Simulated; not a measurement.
Values are calculated unless marked as measured or tabulated.
Pu4+, configuration [Rn] 5f4.

Level of theory: scalar-relativistic Kohn-Sham, HCTH/407, spin-unpolarised, spherical densities, point nucleus (a radial shooting solver on a logarithmic mesh with Libxc functionals).

Energy parts (eV):
| part | energy |
|---|---|
| total | -805003.92 |
| kinetic | 957058.62 |
| electron-nucleus | -2043369.00 |
| Hartree | 295046.81 |
| exchange-correlation | -13740.35 |

Orbitals (lengths in bohr, moments of r in powers of bohr):
orbital,occ.,eigenvalue (eV),<r>
1s,2,-122423.3,0.01320
2s,2,-23130.37,0.05543
2p,6,-19066.20,0.05199
3s,2,-5917.079,0.1431
3p,6,-4795.393,0.1479
3d,10,-3859.211,0.1346
4s,2,-1560.465,0.3090
4p,6,-1194.323,0.3338
4d,10,-838.6054,0.3457
4f,14,-465.2653,0.3396
5s,2,-383.6434,0.6376
5p,6,-268.8439,0.7184
5d,10,-151.1441,0.8359
6s,2,-90.3124,1.373
6p,6,-61.2865,1.653
5f,4,-43.9576,1.214

The highest occupied level is 5f at -43.958 eV. The density falls to 0.001 e/bohr^3 at r = 3.35 bohr. Summed over all electrons, <r^2> = 46.48 bohr^2, which gives a Langevin (diamagnetic) susceptibility term of -36.8 x 10^-6 cm^3/mol. For comparison, the ionisation energy in NIST's Atomic Spectra Database is 49 eV (theoretical). In exact Kohn-Sham theory the highest level is minus the ionisation energy, but local and semilocal functionals leave it too shallow, through self-interaction and a potential that decays too fast; potentials with the right tail come closer.

Beside tabulated values, note that spin-unpolarised runs miss the spin-polarisation part of the exchange energy of open shells, and scalar-relativistic runs lack spin-orbit coupling.

Run time: the run behind this needed 0.2 s on one thread (processor not recorded).
